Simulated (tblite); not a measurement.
Compound: C2H5F3OSi.
Atom-mapped SMILES: `[F:1][C:2]([F:3])([F:4])[O:5][CH2:6][SiH3:7]` (hydrogens: H8, H9 on C6; H10, H11, H12 on Si7)

The geometry is computed with GFN2-xTB (gas phase).

(1) Give the optimised bond lengths and angles.

Answers

(1) 
```
                     bond  length (pm)
             F1–C2, C2–F3        134.9
                    C2–F4        132.9
                    C2–O5        131.2
                    O5–C6        144.7
                   C6–Si7        191.5
             C6–H8, C6–H9        109.3
Si7–H10, Si7–H11, Si7–H12        146.1
```

Bonds in one row agree within 1 pm and their mean is given. A selection of angles:
```
      angle  degrees
   F1–C2–F3    104.8
   F1–C2–F4    106.7
   F1–C2–O5    114.0
   F4–C2–O5    110.0
   C2–O5–C6    115.2
  O5–C6–Si7    105.1
   O5–C6–H8    109.0
  Si7–C6–H8    112.8
   H8–C6–H9    108.0
 C6–Si7–H10    107.9
 C6–Si7–H11    106.1
H10–Si7–H11    111.5
```

Torsions: F1–C2–O5–C6 -60° (synclinal); C2–O5–C6–Si7 180° (antiperiplanar).

The C–O distances run from 1.312 Å (C2–O5, drawn single) to 1.447 Å (O5–C6, drawn single), a spread of 0.135 Å. Of the pairs four or more bonds apart, F3···H9 is among the closest relative to their van der Waals radii: 2.49 Å, 93 % of the sum of Bondi's values. Si7 (SiH3 silicon) is tetrahedral (angles from 106.1° to 111.7°).

Point group: Cs (tolerance 0.08 Å). Its GFN2-xTB frequencies are all real (lowest 40 cm⁻¹). The numbers are those of one conformer.

Hardware: Arm Neoverse N1, one thread (shared host). Cost: 0.27 s wall. These figures are those of the optimisation.
